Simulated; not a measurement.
Species: ZrH₂, net charge 0, triplet state. SMILES: [ZrH2]

Atoms: Zr1, H2, H3. Bonds: Zr1-H2, Zr1-H3.

Optimised bond lengths (Å) and angles (degrees) at several levels: PBE/def2-TZVP with the program; r2SCAN/def2-TZVP with the program; MP2/def2-TZVP with the program.

```
coordinate  PBE/def2-TZVP  r2SCAN/def2-TZVP  MP2/def2-TZVP
----------  -------------  ----------------  -------------
Zr1-H2              1.861             1.860          1.883
H2-Zr1-H3           117.1             118.6          124.3
```
